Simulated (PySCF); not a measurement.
**Effect of structural changes**

Computed with TDA PBE0/def2-SVP excited states, vertical, gas phase (PySCF). Geometry: GFN2-xTB.

Each molecule in one low-energy conformer.

Task: How does the vertical S1–T1 gap change along this series?
- C=Cc1cccc2c(S(=O)(=O)C(F)(F)F)cccc12 (H replaced by vinyl)
- O=S(=O)(c1cccc2c([SiH3])cccc12)C(F)(F)F (H replaced by SiH3)
- O=S(=O)(c1cccc2c(F)cccc12)C(F)(F)F (H replaced by F)

Result: 
```tsv
molecule	S1 (eV)	S1 from	f(S1)	T1 (eV)	T1 from	S1 − T1 (eV)	S0–T1 spin-orbit coupling (cm⁻¹)	S1–T1 spin-orbit coupling (cm⁻¹)
C=Cc1cccc2c(S(=O)(=O)C(F)(F)F)cccc12	3.97	HOMO→LUMO	0.187	2.70	HOMO→LUMO	1.27	0.30	0.21
O=S(=O)(c1cccc2c([SiH3])cccc12)C(F)(F)F	4.35	HOMO→LUMO	0.164	2.91	HOMO→LUMO	1.44	0.23	0.04
O=S(=O)(c1cccc2c(F)cccc12)C(F)(F)F	4.19	HOMO→LUMO	0.105	2.87	HOMO→LUMO	1.32	0.27	0.07
```
The vertical S1–T1 gap is lowest for C=Cc1cccc2c(S(=O)(=O)C(F)(F)F)cccc12 and highest for O=S(=O)(c1cccc2c([SiH3])cccc12)C(F)(F)F.

Timing: 3 timed runs behind this (inputs of 24 to 28 atoms) needed 3.1 to 6.2 min of wall time each, on 1 to 2 threads of Arm Neoverse V2 or Intel Xeon Platinum 8375C. The hosts were shared with other jobs.
